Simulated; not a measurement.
`C[SiH](F)[SiH2]Cl` + NH₃ → `C[SiH](F)[SiH2]N` + HCl at 700 K and 1 bar (ligand exchange at the Si–Cl bond).

Isolated molecules relaxed with PBE0-D4/def2-TZVP; ΔE leaves out vibrations. CCSD(T)/CBS adds triple-zeta CCSD(T) − MP2 to the extrapolated MP2 energy (def2 sets, frozen cores). This one scheme is used for every species. One conformer a species, not always the lowest.

```csv
species,CCSD(T)/CBS energy (Eh),H − E (kJ/mol),S (J/(mol·K))
`C[SiH](F)[SiH2]Cl`,-1179.51385,265.7,516.5
NH₃,-56.50880,116.9,226.5
`C[SiH](F)[SiH2]N`,-775.61955,339.3,535.6
HCl,-460.38127,38.4,211.8
```

H − E and S are ideal-gas, rigid-rotor, harmonic terms from PBE0-D4/def2-TZVP, for one conformer and one mirror image of each species. 1 Eh = 2625.50 kJ/mol, R = 8.31446 J/(mol·K).

Question: By hand: ΔE, ΔH, ΔS and ΔG.

Answer: ΔE = (-775.61955) + (-460.38127) − (-1179.51385) − (-56.50880) = 0.02183 Eh = 57.3 kJ/mol. Δ(H − E) = 339.3 + 38.4 − 265.7 − 116.9 = -4.9, so ΔH = 52.4 kJ/mol. ΔS = 535.6 + 211.8 − 516.5 − 226.5 = 4.4 J/(mol·K). ΔG = 52.4 − 700 × (4.4)/1000 = 49.3 kJ/mol.

Question: By hand: the equilibrium constant, and the temperature at which ΔG would vanish if ΔH and ΔS stayed fixed.

Answer: log₁₀ K = −ΔG/(RT ln 10) = -3.7. ΔG = 0 at ΔH/ΔS = 11909 K, far beyond where these terms or the molecules hold.

The number of gas molecules stays the same, so ΔS is small and ΔH decides. A doubt of 5 kJ/mol in ΔE shifts log₁₀ K by 0.4 here. Other conformers and mirror images would add mixing entropy, several J/(mol·K) or more a flexible species. Modes under 60 cm⁻¹, often nearly free rotors, make the harmonic entropy too high. These are equilibria of isolated gas molecules and say nothing of rates. Largest T1 diagnostic: 0.011 (customary marks: 0.02 for closed shells, 0.045 for open ones).

Wall-clock times of runs on species here (2 to 13 atoms): PBE0-D4/def2-TZVP relaxation (4 runs), 0.65 to 53 s each; PBE0-D4/def2-TZVP vibrational analysis (4 runs), 1.5 s to 3.1 min each. They ran on 2 to 4 threads of various AMD EPYC, Arm Neoverse and Intel Xeon processors (where recorded). Some hosts were shared, so the times are rough. The program was a development build.
